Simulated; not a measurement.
Polarisabilities and homonuclear dispersion coefficients (atomic units). Calculated with a radial shooting solver on a logarithmic mesh with Libxc functionals: scalar-relativistic Kohn-Sham, LDA (Slater exchange, Perdew-Wang correlation), spin-polarised, spherical densities, finite nucleus; open shells are filled with parallel spins first (spin-orbit coupling, left out, can overturn this in heavy ions); Fermi nuclear charge, rms radius of each element as measured or else 0.836 A^(1/3) + 0.57 fm. Response by self-consistent Sternheimer equations with the Hartree and adiabatic LDA kernel, the relativistic mass of each level held fixed and spin-orbit coupling left out. For heavy and open-shell atoms this level of theory can miss by tens of per cent. "Uncoupled" leaves out the induced potential. Quadrupole and octupole values are given only where no p, d or f shell is open.

\begin{tabular}{lrrrrrrrr}
species & configuration & alpha1 (bohr^3) & alpha1, uncoupled & alpha2 (bohr^5) & alpha3 (bohr^7) & C6 & C8 & recommended alpha1 \\ \hline
V2+ & [Ar] 3d3 & 5.007 & 6.152 & - & - & 15.10 & - & - \\
Dy+ & [Xe] 4f10 6s1 & 63.16 & 101.0 & - & - & 513.1 & - & - \\
Sn3+ & [Kr] 4d10 5s1 & 8.583 & 13.32 & 21.84 & 124.5 & 35.00 & 535.7 & - \\
Nd+ & [Xe] 4f4 6s1 & 83.98 & 149.4 & - & - & 771.5 & - & - \\
Kr3+ & [Ar] 3d10 4s2 4p3 & 5.380 & 8.542 & - & - & 21.27 & - & - \\
Bh & [Rn] 5f14 6d5 7s2 & 51.93 & 108.3 & - & - & 663.9 & - & 38 +/- 4 \\
Hs & [Rn] 5f14 6d6 7s2 & 45.79 & 97.05 & - & - & 574.5 & - & 36 +/- 4 \\
\end{tabular}

Recommended values: Schwerdtfeger and Nagle, table of static dipole polarisabilities (2023 update), measured or computed.

Cost: 7 timed runs behind this needed 1.4 to 5.7 s of wall time each (median 2.9 s), on one thread (processor not recorded).
